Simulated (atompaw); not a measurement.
# Pseudopotential generation for silicon: PAW (atompaw), LDA (PW92), scalar-relativistic.

silicon (Si), PAW, made with atompaw 4.2.0.5 (LDA (PW92), scalar-relativistic). Core [Ne], reference 3s1 3p3. Waves: 3s (bound); 3s channel at 3.45 Ry; 3p (bound); 3p channel at 0.05 Ry; 3d channel at -0.2 Ry; 3d channel at 0.85 Ry. Local part: troulliermartins scheme with l = 3 at 0.5 Ry, radius 2.10 bohr. Core correction: smooth core density matched at 1.85 bohr. Augmentation charge: besselshape compensation charge, radius 1.95 bohr; PAW radius 2.25 bohr; waves and projectors: bloechl.

All-electron outer shells of the reference configuration (LDA (PW92), scalar-relativistic, ld1.x):

| shell | level (eV) | outermost node (bohr) | outermost maximum (bohr) |
| --- | --- | --- | --- |
| 2s | -140.35 | 0.15 | 0.45 |
| 2p | -97.20 | – | 0.39 |
| 3s | -11.63 | 0.72 | 1.75 |
| 3p | -4.74 | 0.72 | 2.11 |

Question: Does this generation succeed?

Answer: No. atompaw 4.2.0.5 stopped with "atompaw: The overlap operator has at least one negative eigenvalue!": the overlap operator built from these waves and projectors is not positive definite.

Time and hardware: the atompaw run behind this lasted 1.6 s of wall time on one thread (processor not recorded).
